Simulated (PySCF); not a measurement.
A mixed set of molecules. The calculation used TDDFT CAM-B3LYP/def2-SVPD, vertical, gas phase, core orbitals frozen in the response (PySCF 2.14.0, density-fitted response routines). Geometries: GFN2-xTB; one conformer of each isolated species. Triplets are in the Tamm–Dancoff approximation. 'Strongest' means the level of largest summed f among the lowest 8 singlets; it needn't be the same kind of state in each.

Problem. Rank by computed lowest singlet excitation energy, lowest first.
A. `CCSC(C)C`
B. `F/C=C\Cl`
C. `COC=C1C=C1`
D. `CC1=NC(C#N)=C(F)O1`
E. `FC(F)(F)Oc1ccsn1`
F. `C=C(F)Cl`
G. `c1occc1C`

Solution. C (3.90 eV), A (5.37 eV), E (5.68 eV), D (6.07 eV), G (6.23 eV), B (6.43 eV), F (6.85 eV).

```csv
SMILES,S1 (eV),f (S1),T1 (eV),α (au),f (strongest),LUMO (eV),S1 mainly
COC=C1C=C1,3.90,0.010,2.91,61.6,0.27,0.51,H→L (99%)
CCSC(C)C,5.37,0.000,4.95,84.0,0.06,1.33,H→L+1 (67%)
FC(F)(F)Oc1ccsn1,5.68,0.146,4.12,74.5,0.15,-0.33,H→L (93%)
Cc1nc(C#N)c(F)o1,6.07,0.126,3.86,71.3,0.28,-0.15,H→L (93%)
Cc1ccoc1,6.23,0.149,4.05,58.6,0.15,1.43,H→L (97%)
F/C=C\Cl,6.43,0.000,4.26,40.3,0.33,0.94,H→L+1 (73%)
C=C(F)Cl,6.85,0.000,4.31,40.3,0.35,0.82,H→L+1 (47%)
```

H and L stand for HOMO and LUMO.

Mean S1 by what the SMILES shows (count): an aromatic ring 6.00 eV (3); a double or triple bond but no aromatic ring 5.73 eV (3).

- `COC=C1C=C1`: Löwdin shares by element: HOMO carbon 60% or more, oxygen 22% (atoms not listed hold the other 18%); LUMO carbon 82% or more, hydrogen 8% or more.
- `CCSC(C)C`: Löwdin shares by element: HOMO sulfur 70%, carbon 19% or more; LUMO carbon 31% or more, sulfur 16% (atoms not listed hold the other 53%).
- `FC(F)(F)Oc1ccsn1`: Löwdin shares by element: HOMO sulfur 41%, carbon 27% or more, oxygen 11% (atoms not listed hold the other 20%); LUMO carbon 40% or more, sulfur 22%, nitrogen 18% (atoms not listed hold the other 20%).
- `Cc1nc(C#N)c(F)o1`: Löwdin shares by element: HOMO carbon 55% or more, nitrogen 11% or more (atoms not listed hold the other 34%); LUMO carbon 43% or more, oxygen 14%, nitrogen 13% or more (atoms not listed hold the other 30%).
- `Cc1ccoc1`: Löwdin shares by element: HOMO carbon 82% or more (atoms not listed hold the other 18%); LUMO (one of a set within 0.03 eV) carbon 52% or more, oxygen 20% (atoms not listed hold the other 28%).
- `F/C=C\Cl`: Löwdin shares by element: HOMO carbon 54%, chlorine 31%, fluorine 11%; LUMO carbon 68%, chlorine 12%, fluorine 9%.
- `C=C(F)Cl`: Löwdin shares by element: HOMO carbon 62%, chlorine 24%, fluorine 8%; LUMO carbon 63%, chlorine 14%, hydrogen 8% or more (atoms not listed hold the other 15%).

Time and hardware: 7 timed runs behind this (TDDFT CAM-B3LYP/def2-SVPD; inputs of 6 to 18 atoms) needed 6 s to 1.9 min of wall time each (median 45 s), on one thread of Arm Neoverse V2 or Intel Xeon at 2.7 GHz (where recorded). Some hosts were shared with other jobs, which can slow a run.
